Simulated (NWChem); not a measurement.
System: In₂F₆; SMILES of its parts [F][In]([F])[F].[F][In]([F])[F]

Parts of the log:

```
             Northwest Computational Chemistry Package (NWChem) 7.3.0
             --------------------------------------------------------

 D2H symmetry detected

                             Geometry "geometry" -> ""
                             -------------------------

 Output coordinates in angstroms (scale by  1.889725989 to convert to a.u.)

  No.       Tag          Charge          X              Y              Z
 ---- ---------------- ---------- -------------- -------------- --------------
    1 In                  49.0000     0.00000000     1.67006100     0.00000000
    2 In                  49.0000     0.00000000    -1.67006100     0.00000000
    3 F                    9.0000     0.00000000     0.00000000     1.33271100
    4 F                    9.0000     1.78870000     2.45005000     0.00000000
    5 F                    9.0000    -1.78870000     2.45005000     0.00000000
    6 F                    9.0000     0.00000000     0.00000000    -1.33271100
    7 F                    9.0000     1.78870000    -2.45005000     0.00000000
    8 F                    9.0000    -1.78870000    -2.45005000     0.00000000

 Effective nuclear repulsion energy (a.u.)    1678.6308402575

      Symmetry information
      --------------------

 Group name             D2h
 Group number             26
 Group order               8
 No. of unique centers     3

                                 NWChem DFT Module
                                 -----------------

 Summary of "ao basis" -> "ao basis" (spherical)
 ------------------------------------------------------------------------------
       Tag                 Description            Shells   Functions and Types
 ---------------- ------------------------------  ------  ---------------------
 In                         def2-svp                10       26   4s4p2d
 F                          def2-svp                 6       14   3s2p1d

      Symmetry analysis of basis
      --------------------------

        ag         29
        au          7
        b1g        17
        b1u        17
        b2g         9
        b2u        25
        b3g        13
        b3u        19

            General Information
            -------------------
          SCF calculation type: DFT
          Wavefunction type:  closed shell.
          No. of atoms     :     8
          No. of electrons :    96
           Alpha electrons :    48
            Beta electrons :    48
          Charge           :     0
          Spin multiplicity:     1
          Use of symmetry is: on ; symmetry adaption is: on
          Maximum number of iterations: 150
          AO basis - number of functions:   136
                     number of shells:    56
          Convergence on energy requested:  1.00D-06
          Convergence on density requested:  1.00D-05
          Convergence on gradient requested:  5.00D-04

              XC Information
              --------------
                      HCTH407 Method XC Functional
                      HCTH407  Exchange Functional  1.000
                   HCTH407  Correlation Functional  1.000

             Grid Information
             ----------------
          Grid used for XC integration:  medium
          Radial quadrature: Mura-Knowles
          Angular quadrature: Lebedev.
          Tag              B.-S. Rad. Rad. Pts. Rad. Cut. Ang. Pts.
          ---              ---------- --------- --------- ---------
          In                  1.55      123          12.0       590
          F                   0.50       49          12.0       434
          Grid pruning is: on
          Number of quadrature shells:   221
          Spatial weights used:  Erf1

      Superposition of Atomic Density Guess
      -------------------------------------

 Sum of atomic energies:       -1031.85567200

      Non-variational initial energy
      ------------------------------

 Total energy =    -973.834337
 1-e energy   =   -2954.666615
 2-e energy   =    1254.483689
 HOMO         =      -0.618020
 LUMO         =      -0.185240

      Symmetry analysis of molecular orbitals - initial
      -------------------------------------------------

  Numbering of irreducible representations:

     1 ag          2 au          3 b1g         4 b1u         5 b2g
     6 b2u         7 b3g         8 b3u

  Orbital symmetries:

     1 ag          2 b1u         3 b2u         4 ag          5 b1g
     6 b3u         7 ag          8 b2u         9 b3u        10 b1g
    11 ag         12 b2u        13 b1u        14 b3g        15 ag
    16 b2u        17 b1u        18 ag         19 b3u        20 b1g
    21 b2u        22 b3g        23 ag         24 b3u        25 b1g
    26 ag         27 b2g        28 au         29 b1u        30 b2u
    31 b2u        32 ag         33 b3u        34 b3g        35 ag
    36 b1g        37 b2u        38 b2g        39 b1u        40 b3u
    41 b3g        42 b2g        43 au         44 b1u        45 b1g
    46 ag         47 b3u        48 b2u        49 ag         50 b2u
    51 b1u        52 b3g        53 b3u        54 ag         55 b2u
    56 b1g        57 ag         58 b1u

     ---------------------------------------------
      Total Density - Mulliken Population Analysis
     ---------------------------------------------

    Atom       Charge   Shell Charges
 -----------   ------   -------------------------------------------------------
    1 In  21    18.89   2.59 -0.60  0.37  0.07  3.24  2.75  0.30  0.07  9.74  0.35
    2 In  21    18.89   2.59 -0.60  0.37  0.07  3.24  2.75  0.30  0.07  9.74  0.35
    3 F    9     9.66   1.99  1.14  0.81  3.49  2.22  0.00
    4 F    9     9.73   1.99  1.15  0.81  3.54  2.23  0.00
    5 F    9     9.73   1.99  1.15  0.81  3.54  2.23  0.00
    6 F    9     9.66   1.99  1.14  0.81  3.49  2.22  0.00
    7 F    9     9.73   1.99  1.15  0.81  3.54  2.23  0.00
    8 F    9     9.73   1.99  1.15  0.81  3.54  2.23  0.00

   convergence    iter        energy       DeltaE   RMS-Dens  Diis-err
 ---------------- ----- ----------------- --------- --------- ---------
 d= 0,ls=0.0,diis     1   -979.6966801526 -1.71D+03  3.26D-02  2.20D+00
 d= 0,ls=0.0,diis     2   -978.1722884671  1.52D+00  2.11D-02  1.84D+01
 d= 0,ls=0.0,diis     3   -979.9501278635 -1.78D+00  3.84D-03  4.27D-01
 d= 0,ls=0.0,diis     4   -979.9758130702 -2.57D-02  1.54D-03  1.53D-01
 d= 0,ls=0.0,diis     5   -979.9898002386 -1.40D-02  1.62D-04  6.47D-04
  Resetting Diis
 d= 0,ls=0.0,diis     6   -979.9898539670 -5.37D-05  3.57D-05  2.70D-05
 d= 0,ls=0.0,diis     7   -979.9898561886 -2.22D-06  2.02D-05  1.27D-06
 d= 0,ls=0.0,diis     8   -979.9898555239  6.65D-07  1.32D-05  8.22D-06
 d= 0,ls=0.0,diis     9   -979.9898563271 -8.03D-07  1.10D-06  3.26D-08

         Total DFT energy =     -979.989856327146
      One electron energy =    -2957.309452740233
           Coulomb energy =     1348.536340401924
    Exchange-Corr. energy =      -97.565333441741
 Nuclear repulsion energy =      726.348589452905

 Numeric. integr. density =       95.999968374733

                  Occupations of the irreducible representations
                  ----------------------------------------------

                     irrep           alpha         beta
                     --------     --------     --------
                     ag               11.0         11.0
                     au                2.0          2.0
                     b1g               6.0          6.0
                     b1u               6.0          6.0
                     b2g               3.0          3.0
                     b2u               9.0          9.0
                     b3g               4.0          4.0
                     b3u               7.0          7.0

                       DFT Final Molecular Orbital Analysis
                       ------------------------------------

 Vector   46  Occ=2.000000D+00  E=-3.359703D-01  Symmetry=b2g
              MO Center=  8.1D-16, -5.4D-16,  6.0D-17, r^2= 9.5D+00
   Bfn.  Coefficient  Atom+Function         Bfn.  Coefficient  Atom+Function
  ----- ------------  ---------------      ----- ------------  ---------------
    72      0.332364  4 F  pz                86     -0.332364  5 F  pz
   114      0.332364  7 F  pz               128     -0.332364  8 F  pz
    75     -0.228827  4 F  pz                89      0.228827  5 F  pz
   117     -0.228827  7 F  pz               131      0.228827  8 F  pz
    20     -0.088491  1 In d  1              46     -0.088491  2 In d  1

 Vector   47  Occ=2.000000D+00  E=-3.358631D-01  Symmetry=b3u
              MO Center=  1.2D-13, -7.5D-14,  1.6D-16, r^2= 9.5D+00
   Bfn.  Coefficient  Atom+Function         Bfn.  Coefficient  Atom+Function
  ----- ------------  ---------------      ----- ------------  ---------------
    71      0.280026  4 F  py                85     -0.280026  5 F  py
   113     -0.280026  7 F  py               127      0.280026  8 F  py
    74     -0.200386  4 F  py                88      0.200386  5 F  py
   116      0.200386  7 F  py               130     -0.200386  8 F  py
    70     -0.178742  4 F  px                84     -0.178742  5 F  px

 Vector   48  Occ=2.000000D+00  E=-3.356305D-01  Symmetry=b1g
              MO Center=  4.0D-13,  8.3D-14, -1.0D-17, r^2= 9.5D+00
   Bfn.  Coefficient  Atom+Function         Bfn.  Coefficient  Atom+Function
  ----- ------------  ---------------      ----- ------------  ---------------
    71      0.277221  4 F  py                85     -0.277221  5 F  py
   113      0.277221  7 F  py               127     -0.277221  8 F  py
    74     -0.197578  4 F  py                88      0.197578  5 F  py
   116     -0.197578  7 F  py               130      0.197578  8 F  py
    70     -0.185235  4 F  px                84     -0.185235  5 F  px

[...]
```

Level: HCTH/407/def2-SVP with def2 effective core potentials on In. Coordinates come from a PBE-D3(BJ)/def2-SVP optimisation. Not confirmed as a minimum by frequencies. def2 effective core potentials on In; no spin-orbit coupling.

Task: Reconstruct the input file.

Result: One answer among several that fit: the input that was run:
```
start job
memory heap 200 mb stack 900 mb global 1100 mb
geometry units angstroms noautoz
  In     0.000000     1.670061     0.000000
  In     0.000000    -1.670061     0.000000
  F      0.000000     0.000000     1.332711
  F      1.788700     2.450050     0.000004
  F     -1.788700     2.450050    -0.000004
  F      0.000000     0.000000    -1.332711
  F      1.788700    -2.450050    -0.000004
  F     -1.788700    -2.450050     0.000004
end
basis spherical
  In library def2-svp
  F library def2-svp
end
ecp
  In library def2-ecp
end
dft
  xc hcth407
  iterations 150
  mulliken
end
task dft energy
```
